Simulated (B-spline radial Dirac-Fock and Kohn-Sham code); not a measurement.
# Relativistic shifts of the levels of Mt⁷⁺

System: Mt⁷⁺, configuration [Rn] 5f14 6d2 (predicted ground configuration).

Both columns are ΔSCF binding energies of the configuration average from a B-spline atomic structure program: non-relativistic Hartree-Fock with a point nucleus, and Dirac-Fock with a finite nucleus and the Coulomb interaction alone, averaged over the two j levels with weights 2j+1.

```tsv
shell	Hartree-Fock (eV)	Dirac-Fock (eV)	shift (eV)	shift (%)
1s	143675.0	178774.4	+35099.34	+24.43
2s	26038.6	36090.0	+10051.40	+38.60
2p	25306.6	28838.3	+3531.64	+13.96
3s	7083.5	9739.2	+2655.70	+37.49
3p	6713.4	7745.7	+1032.30	+15.38
3d	6028.4	5998.4	-30.08	-0.50
4s	2067.9	2844.3	+776.39	+37.54
4p	1885.6	2180.9	+295.29	+15.66
4d	1545.4	1534.5	-10.90	-0.71
4f	1066.8	988.0	-78.80	-7.39
5s	580.5	798.2	+217.71	+37.50
5p	500.4	575.7	+75.30	+15.05
5d	355.1	346.2	-8.85	-2.49
5f	169.4	149.5	-19.83	-11.71
6s	166.9	216.3	+49.42	+29.61
6p	137.2	151.3	+14.11	+10.28
6d	95.09	91.98	-3.11	-3.27
```

Relativity binds 1s, 2s, 2p, 3s, 3p, 4s, 4p, 5s, 5p, 6s, 6p more strongly, among those listed most of all 2s in relative terms, and 3d, 4d, 4f, 5d, 5f, 6d more weakly, because the contracted s and p shells screen the nucleus better.

Values without a named source are computed, but for edge energies of neutral atoms, which are taken from tables.
